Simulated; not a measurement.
The numbers below are computed, except where a source is named.
The bohrium ion Bh2+, configuration [Rn] 5f14 6d4.5 7s0.5 (fractional occupations, a model configuration).

Level of theory: Dirac Kohn-Sham, BLYP, spin-unpolarised, spherical densities, finite nucleus; open shells fill j = l - 1/2 first; Fermi nuclear charge, rms radius 5.97 fm (estimated from 0.836 A^(1/3) + 0.57 fm) (a radial shooting solver on a logarithmic mesh with Libxc functionals).

Energy parts (eV):
| part | energy |
|---|---|
| total | -1137256.88 |
| kinetic | 1547397.70 |
| electron-nucleus | -3077483.82 |
| Hartree | 410295.29 |
| exchange-correlation | -17466.05 |

Orbitals (lengths in bohr, moments of r in powers of bohr):
| orbital | occ. | eigenvalue (eV) | <r^2> | small-component weight |
|---|---|---|---|---|
| 1s1/2 | 2 | -169275.7 | 0.0001652 | 1.83e-01 |
| 2s1/2 | 2 | -33652.53 | 0.002366 | 4.47e-02 |
| 2p1/2 | 2 | -32713.72 | 0.001554 | 4.52e-02 |
| 2p3/2 | 4 | -24321.49 | 0.002704 | 3.52e-02 |
| 3s1/2 | 2 | -8903.771 | 0.01551 | 1.56e-02 |
| 3p1/2 | 2 | -8452.036 | 0.01364 | 1.57e-02 |
| 3p3/2 | 4 | -6444.502 | 0.01961 | 1.27e-02 |
| 3d3/2 | 4 | -5735.502 | 0.01443 | 1.26e-02 |
| 3d5/2 | 6 | -5373.117 | 0.01597 | 1.20e-02 |
| 4s1/2 | 2 | -2481.144 | 0.07006 | 6.01e-03 |
| 4p1/2 | 2 | -2264.014 | 0.06835 | 5.92e-03 |
| 4p3/2 | 4 | -1702.866 | 0.09295 | 4.79e-03 |
| 4d3/2 | 4 | -1363.041 | 0.08906 | 4.56e-03 |
| 4d5/2 | 6 | -1268.165 | 0.09625 | 4.32e-03 |
| 4f5/2 | 6 | -820.8998 | 0.08407 | 3.97e-03 |
| 4f7/2 | 8 | -793.5507 | 0.08728 | 3.86e-03 |
| 5s1/2 | 2 | -620.2299 | 0.2768 | 2.20e-03 |
| 5p1/2 | 2 | -526.0533 | 0.2900 | 2.09e-03 |
| 5p3/2 | 4 | -371.6485 | 0.3934 | 1.64e-03 |
| 5d3/2 | 4 | -234.1979 | 0.4567 | 1.40e-03 |
| 5d5/2 | 6 | -211.8357 | 0.4961 | 1.31e-03 |
| 5f5/2 | 6 | -54.4639 | 0.7977 | 8.56e-04 |
| 5f7/2 | 8 | -50.3791 | 0.8431 | 8.17e-04 |
| 6s1/2 | 2 | -113.3373 | 1.245 | 5.87e-04 |
| 6p1/2 | 2 | -82.2714 | 1.476 | 4.96e-04 |
| 6p3/2 | 4 | -54.6250 | 2.202 | 3.32e-04 |
| 6d3/2 | 4 | -21.5352 | 4.361 | 1.65e-04 |
| 6d5/2 | 0.5 | -19.6432 | 4.958 | 1.44e-04 |
| 7s1/2 | 0.5 | -22.0719 | 7.687 | 9.34e-05 |

The highest occupied level is 6d5/2 at -19.643 eV. The density falls to 0.001 e/bohr^3 at r = 3.98 bohr. Summed over all electrons, <r^2> = 60.15 bohr^2, which gives a Langevin (diamagnetic) susceptibility term of -47.6 x 10^-6 cm^3/mol.

Run time: the run behind this took 0.19 s of wall time on one thread of Arm Neoverse V2. The host was shared, so the time is rough.
